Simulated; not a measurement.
All-electron atom: the curium ion Cm7+ in [Hg] 5f5 6p4 (the NIST ground configuration). Calculated with a radial shooting solver on a logarithmic mesh with Libxc functionals: Dirac Kohn-Sham, PBE, spin-unpolarised, spherical densities, point nucleus; open shells are shared between the two j in proportion to 2j + 1.

Normalised radial functions P(r) = r R(r) (large component), r in bohr:

r,5d3/2,5d5/2,6p3/2
0.001984,0.0004,0.0001,0.0057
0.00231,0.0006,0.0002,0.0075
0.002668,0.0008,0.0003,0.0096
0.003106,0.0012,0.0005,0.0125
0.003587,0.0016,0.0007,0.0160
0.004176,0.0023,0.0011,0.0206
0.004823,0.0032,0.0016,0.0261
0.005614,0.0045,0.0025,0.0334
0.006484,0.0063,0.0036,0.0419
0.007548,0.0089,0.0055,0.0527
0.008788,0.0128,0.0082,0.0658
0.01015,0.0178,0.0120,0.0803
0.01181,0.0253,0.0177,0.0978
0.01364,0.0350,0.0255,0.1162
0.01588,0.0491,0.0371,0.1369
0.01834,0.0672,0.0523,0.1565
0.02136,0.0926,0.0741,0.1753
0.02466,0.1239,0.1018,0.1888
0.02871,0.1660,0.1398,0.1952
0.03343,0.2181,0.1880,0.1891
0.0386,0.2764,0.2434,0.1681
0.04494,0.3452,0.3105,0.1264
0.0519,0.4125,0.3785,0.0673
0.06042,0.4773,0.4476,-0.0130
0.06978,0.5210,0.4994,-0.0989
0.08123,0.5321,0.5240,-0.1857
0.09382,0.4931,0.5021,-0.2464
0.1092,0.3849,0.4147,-0.2664
0.1271,0.2018,0.2521,-0.2235
0.1468,-0.0309,0.0342,-0.1206
0.1709,-0.3076,-0.2368,0.0385
0.1974,-0.5502,-0.4873,0.2022
0.2298,-0.7204,-0.6816,0.3348
0.2654,-0.7431,-0.7393,0.3717
0.309,-0.5843,-0.6237,0.2841
0.3569,-0.2671,-0.3436,0.0884
0.4154,0.1881,0.0866,-0.1823
0.4836,0.6699,0.5652,-0.4264
0.5585,1.0504,0.9635,-0.5436
0.6502,1.2867,1.2349,-0.4838
0.7509,1.3203,1.3072,-0.2506
0.8742,1.1781,1.1999,0.1206
1.01,0.9372,0.9795,0.4955
1.175,0.6508,0.6993,0.8111
1.357,0.4087,0.4516,0.9663
1.58,0.2184,0.2490,0.9564
1.84,0.0999,0.1180,0.8015
2.125,0.0405,0.0497,0.5864
2.473,0.0129,0.0165,0.3610
2.856,0.0035,0.0047,0.1942
3.325,0.0007,0.0010,0.0831
3.84,0.0001,0.0002,0.0302
4.471,0.0000,0.0000,0.0081
5.163,0.0000,0.0000,0.0018
6.011,0.0000,0.0000,0.0003

5d3/2: eigenvalue -217.94 eV, 2 radial nodes at r = 0.144, 0.391 bohr, <r> = 0.782 bohr, 90 % of the charge inside 1.13 bohr. 5d5/2: eigenvalue -206.78 eV, 2 radial nodes at r = 0.150, 0.404 bohr, <r> = 0.808 bohr, 90 % of the charge inside 1.17 bohr. 6p3/2: eigenvalue -101.94 eV, 4 radial nodes at r = 0.0591, 0.165, 0.376, 0.835 bohr, <r> = 1.55 bohr, 90 % of the charge inside 2.18 bohr.

Run time: the calculation behind this took 0.18 s on one thread (processor not recorded).
